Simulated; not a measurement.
C6H16Sn⁺, that is SnHEt3 with one electron fewer. Total charge 1; doublet. Geometry r2SCAN-D4/def2-SVP; atoms count from 1.

```csv
atom,x (Å),y (Å),z (Å)
Sn1,0.205,0.181,0.501
H2,1.762,0.223,1.226
C3,-0.537,2.097,-0.171
C4,0.525,3.022,-0.749
H5,-0.996,2.520,0.743
H6,-1.362,1.897,-0.874
H7,0.076,3.998,-0.993
H8,1.348,3.211,-0.042
H9,0.959,2.632,-1.683
C10,-1.106,-1.414,1.158
C11,-1.708,-1.050,2.515
H12,-0.496,-2.330,1.206
H13,-1.877,-1.550,0.383
H14,-2.365,-1.871,2.851
H15,-0.944,-0.915,3.298
H16,-2.329,-0.142,2.476
C17,0.847,-0.737,-1.715
C18,1.527,-2.032,-1.510
H19,1.459,0.154,-1.925
H20,-0.157,-0.728,-2.163
H21,1.888,-2.376,-2.506
H22,2.425,-1.963,-0.878
H23,0.857,-2.826,-1.147
```

In the def2 sets Sn takes a core potential; there is no spin–orbit coupling.

Question: Estimate the Mulliken populations from the PBE0/def2-TZVP orbitals of the program.

Answer: 
| atom | charge (e) | spin (α − β) |
| --- | --- | --- |
| Sn1 | 0.60 | 0.18 |
| H2 | 0.04 | 0.00 |
| C3 | -0.39 | 0.03 |
| C4 | -0.38 | 0.00 |
| H5 | 0.17 | 0.01 |
| H6 | 0.17 | 0.00 |
| H7 | 0.17 | 0.00 |
| H8 | 0.16 | 0.00 |
| H9 | 0.13 | 0.00 |
| C10 | -0.38 | 0.04 |
| C11 | -0.40 | 0.01 |
| H12 | 0.16 | 0.00 |
| H13 | 0.17 | 0.00 |
| H14 | 0.17 | 0.01 |
| H15 | 0.16 | 0.00 |
| H16 | 0.15 | 0.00 |
| C17 | -0.26 | 0.67 |
| C18 | -0.38 | -0.03 |
| H19 | 0.19 | -0.01 |
| H20 | 0.20 | -0.01 |
| H21 | 0.21 | 0.08 |
| H22 | 0.18 | 0.01 |
| H23 | 0.17 | 0.01 |
Mulliken values depend strongly on the basis.

Question: Where does the spin sit?

Answer: Summed by element: Sn 0.18, H 0.10, C 0.71, of 1 unpaired in all. Largest on single atoms: C17 0.67, Sn1 0.18, H21 0.08.

Question: And the Mayer bond orders between heavy atoms (over 0.3)?

Answer: Sn1–C3 0.94 (2.16 Å); Sn1–C10 0.91 (2.17 Å); Sn1–C17 0.46 (2.48 Å); C3–C4 0.99 (1.52 Å); C10–C11 1.00 (1.53 Å); C17–C18 1.09 (1.48 Å).
